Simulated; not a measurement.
A set of 12 reactions (ligand exchange), with CCSD(T)/CBS values in kJ/mol:

```json
{"reaction": "`CO/C=[N]/[GaH2]` + `OBCF` → `FCB[O][GaH2]` + `COC=N`", "ΔE": "-78.5"}
{"reaction": "`O[Si@H](F)[Si@@H](O)F` + `[NH2][GeH2][OH]` → `[OH][GeH2][NH][SiH](O)F` + `O[SiH2]F`", "ΔE": "-132.4"}
{"reaction": "`C[O][Ga]([NH2])[OH]` + NH₃ → `[NH2][Ga]([NH2])[OH]` + CH₃OH", "ΔE": "17.2"}
{"reaction": "`CC[N](C)[Ti]([OH])([OH])[OH]` + H₂Se → `[OH][Ti]([OH])([OH])[SeH]` + `CCNC`", "ΔE": "-24.9"}
{"reaction": "`CC([SiH3])[AsH2]` + `CN[SiH3]` → `CN([SiH3])[AsH2]` + `CC[SiH3]`", "ΔE": "4.9"}
{"reaction": "`BC1(C)CO1` + `C[AsH][SiH3]` → `B[As](C)[SiH3]` + `CC1CO1`", "ΔE": "-36.4"}
{"reaction": "`[GaH2][SiH2][SnH3]` + NH₃ → `N[SiH2][GaH2]` + `[SnH4]`", "ΔE": "11.7"}
{"reaction": "`[BH2][GeH]([CH3])[SiH3]` + H–F → `[BH2][GeH]([CH3])[F]` + SiH₄", "ΔE": "-38.1"}
{"reaction": "`C[N]([ZnH])C=O` + `BNC` → `B[N](C)[ZnH]` + `CNC=O`", "ΔE": "11.8"}
{"reaction": "`N=C(Cl)[SiH2][SiH3]` + H₂S → `[SiH3][SiH2]S` + `N=CCl`", "ΔE": "-53.8"}
{"reaction": "`F[SiH2]C[SiH3]` + `[NH2][AlH2]` → `F[SiH2][NH][AlH2]` + `C[SiH3]`", "ΔE": "-67.2"}
{"reaction": "`O=[C]([SeH])[InH][OH]` + CH₃NH₂ → `C[NH][InH][OH]` + `O=C[SeH]`", "ΔE": "-17.4"}
```

Calculated with an electronic-structure code (gas phase, PBE0-D4/def2-TZVP geometries, no zero-point term in ΔE). CCSD(T)/CBS is the MP2 limit (def2-TZVPP, def2-QZVPP) plus CCSD(T) − MP2 in def2-TZVPP, frozen cores. This one scheme is used for every species. DFT in def2-TZVPP. B3LYP here is the variant with VWN-RPA as its local correlation; programs differ in this. Elements past krypton have def2 core potentials. For As, Ga, Ge, In, Se, Sn, Ti outer-core shells are correlated without core-valence functions, which leaves a few kJ/mol of doubt a bond. Scalar relativity is left out up to krypton. One conformer a species, not always the lowest. Close contacts that the SMILES don't draw, and that count in the energies: Ga···F 2.18 Å in `FCB[O][GaH2]`; H···B 1.36 Å in `B[As](C)[SiH3]`.

Question: Give the mean, mean absolute and largest difference (level minus CCSD(T)/CBS, kJ/mol) for: r2SCAN-D4, ωB97X-V, B2PLYP, PBE, B3LYP, HF/def2-TZVPP, MP2/def2-TZVPP, SCS-MP2/def2-TZVPP, CCSD/def2-TZVPP, CCSD(T)/def2-TZVPP, HF/def2-QZVPP, MP2/def2-QZVPP, SCS-MP2/def2-QZVPP, CCSD/CBS(def2). (An estimate is asked.)

Answer: the program gave:
| level | mean | mean absolute | largest |
| --- | --- | --- | --- |
| r2SCAN-D4 | -1.0 | 4.8 | -10.5 |
| ωB97X-V | -2.0 | 5.1 | -16.6 |
| B2PLYP | -2.1 | 6.3 | -17.1 |
| PBE | 2.5 | 9.3 | 29.9 |
| B3LYP | -0.9 | 9.1 | -20.8 |
| HF/def2-TZVPP | -5.8 | 17.6 | 66.7 |
| MP2/def2-TZVPP | -2.5 | 3.5 | -10.7 |
| SCS-MP2/def2-TZVPP | -3.1 | 5.5 | -15.7 |
| CCSD/def2-TZVPP | -1.5 | 4.2 | 12.5 |
| CCSD(T)/def2-TZVPP | -0.8 | 2.9 | -6.0 |
| HF/def2-QZVPP | -6.2 | 18.1 | 67.6 |
| MP2/def2-QZVPP | -2.2 | 2.9 | -9.2 |
| SCS-MP2/def2-QZVPP | -2.8 | 4.6 | -14.4 |
| CCSD/CBS(def2) | -0.7 | 2.4 | 9.1 |

The largest T1 diagnostic in the set is 0.023, for `[OH][Ti]([OH])([OH])[SeH]` (customary mark 0.02).

CCSD(T)/CBS is a level of theory with its own doubt, and the functionals carry their triple-zeta basis error, so these figures describe this set and don't rank the functionals.

Wall-clock times of runs on species here (2 to 19 atoms): PBE0-D4/def2-TZVPP single point (47 runs), 0.15 to 11 s each on 2 to 4 threads, plus one NVIDIA H100 GPU for 2 of the runs; r2SCAN-D4/def2-TZVPP single point (47 runs), 0.45 to 17 s each on 2 to 4 threads, plus one NVIDIA H100 GPU for 2 of the runs; CCSD(T)/def2-QZVPP single point (8 runs), 0.75 to 87 s each on 2 threads, plus one NVIDIA H100 GPU for one of the runs; MP2/def2-QZVPP single point (34 runs), 4.6 to 56 s each on 2 to 4 threads, plus one NVIDIA H100 GPU for 2 of the runs; CCSD(T)/def2-TZVPP single point (44 runs), 0.25 s to 13 min each on 2 to 4 threads, plus one NVIDIA H100 GPU for 2 of the runs; PBE0-D4/def2-TZVP vibrational analysis (39 runs), 1.2 s to 6.2 min each on 2 to 4 threads. They ran on various AMD EPYC, Arm Neoverse and Intel Xeon processors (where recorded). Some hosts and some GPUs were shared with other jobs. The program was a development build.
